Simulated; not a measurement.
`C[SiH](C)[SiH2]Cl` + `Cl[SiH2]S[SiH](Cl)Cl` → `C[SiH](C)S[SiH2]Cl` + `Cl[SiH2][SiH](Cl)Cl`  (redistribution)

Gas-phase electronic energies from the program, PBE0-D4/def2-TZVP geometries. CCSD(T)/CBS is the MP2 limit (def2-TZVPP, def2-QZVPP) plus CCSD(T) − MP2 in def2-TZVPP, frozen cores. Each species was taken in one conformer, which may not be the lowest.

| species | MP2/CBS(def2) energy (Eh) |
| --- | --- |
| `C[SiH](C)[SiH2]Cl` | -1119.42026 |
| `Cl[SiH2]S[SiH](Cl)Cl` | -2357.15796 |
| `C[SiH](C)S[SiH2]Cl` | -1517.24674 |
| `Cl[SiH2][SiH](Cl)Cl` | -1959.33433 |

Question: Work out ΔE.

Answer: ΔE = (-1517.24674) + (-1959.33433) − (-1119.42026) − (-2357.15796) = -0.00285 Eh = -0.08 eV. CCSD(T)/CBS gives -0.08 eV.

Largest T1 diagnostic among the species: 0.010.

In def2-TZVPP, CCSD(T) changes the Hartree–Fock value by +0.04 eV (the triples alone add +0.01 eV) and MP2 changes it by +0.04 eV.

Wall-clock time of a run on species here: PBE0-D4/def2-TZVP vibrational analysis, 85 s. It ran on 4 threads of Intel Xeon Platinum 8581C. Shared host; development build.
